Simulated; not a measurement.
Reactions of `OCN[SiH3]`.

Computed with an electronic-structure code on PBE0-D4/def2-TZVP structures; ΔE is electronic, products minus reactants. CBS: MP2 limit from def2 TZ/QZ plus the TZ coupled-cluster correction, frozen cores. This one scheme is used for every species. Functionals use def2-TZVPP. B3LYP here is the variant with VWN-RPA as its local correlation; programs differ in this. Each species was taken in one conformer, which may not be the lowest.

```csv
reaction,B3LYP-D4 (eV)
`OCN[SiH3]` + `[SiH3]OCCS` → `OCN[SiH2]S` + `CCO[SiH3]`,-1.28
`OCN[SiH3]` + CH₃OH → `COCO` + `N[SiH3]`,-0.12
`OCN[SiH3]` + `C[Si](F)(F)C=O` → `O=C[Si](F)(F)[SiH3]` + `CNCO`,1.43
`OCN[SiH3]` + `OCC#CF` → `OCN[SiH2]F` + `C#CCO`,-3.02
`OCN[SiH3]` + `CC(O)O` → `OC(O)[SiH3]` + `CNCO`,1.28
`OCN[SiH3]` + `N=CF` → `OC/N=C\F` + `N[SiH3]`,-0.05
```

Task: Give the CCSD(T)/CBS values in the same order. (An estimate is asked.)

Result: the program gave: -1.28, -0.11, 1.48, -3.19, 1.34, -0.05 eV.

Largest T1 diagnostic: 0.014, for `O=C[Si](F)(F)[SiH3]`.

Wall times of runs on species here: CCSD(T)/def2-TZVPP single point (17 runs), 3.6 s to 6.4 min each. They ran on 2 to 4 threads of various AMD EPYC and Arm Neoverse processors (where recorded), plus one NVIDIA H100 GPU for one of the runs. Some shared hosts and GPUs; development build.
